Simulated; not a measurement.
Ac LXIX, 21 electrons, occupied as [Ar] 3d3 (the NIST ground configuration).

All-electron calculation, Dirac Kohn-Sham, BLYP, spin-unpolarised, spherical densities, finite nucleus; open shells fill j = l - 1/2 first; Fermi nuclear charge, rms radius 5.6697 fm. Program: a radial shooting solver on a logarithmic mesh with Libxc functionals.

Energy parts (Ry):
total: -41387.0855
kinetic: 51519.1608
electron-nucleus: -97080.6494
Hartree: 4683.2422
exchange-correlation: -508.8391

Orbitals (lengths in bohr, moments of r in powers of bohr; r(max) is where P^2 peaks; r(90%) holds 90 % of the orbital's charge):
orbital  occ.  eigenvalue (Ry)    r(max)  r(90%)  <1/r>
1s1/2       2        -8237.962  0.008616  0.0265  115.6
2s1/2       2        -1828.077   0.05091  0.0932  29.22
2p1/2       2        -1779.294   0.03661  0.0809  29.14
2p3/2       4        -1537.533   0.04507  0.0935  22.07
3s1/2       2        -700.6551    0.1397   0.216  11.26
3p1/2       2        -681.0664    0.1291   0.207  11.17
3p3/2       4        -618.9420    0.1445   0.228  9.264
3d3/2       3        -591.4298    0.1100   0.201  9.125
3d5/2       0        -577.9190    0.1142   0.206  8.728

The highest occupied level is 3d3/2 at -8046.8 eV. For comparison, the ionisation energy in NIST's Atomic Spectra Database is 8120 eV (theoretical). In exact Kohn-Sham theory the highest level is minus the ionisation energy, but local and semilocal functionals leave it too shallow, through self-interaction and a potential that decays too fast; potentials with the right tail come closer. The density falls to 0.001 e/bohr^3 at r = 0.50 bohr.

Beside tabulated values, note that spin-unpolarised runs miss the spin-polarisation part of the exchange energy of open shells.

The calculation behind this took 0.07 s of wall time on one thread (processor not recorded).
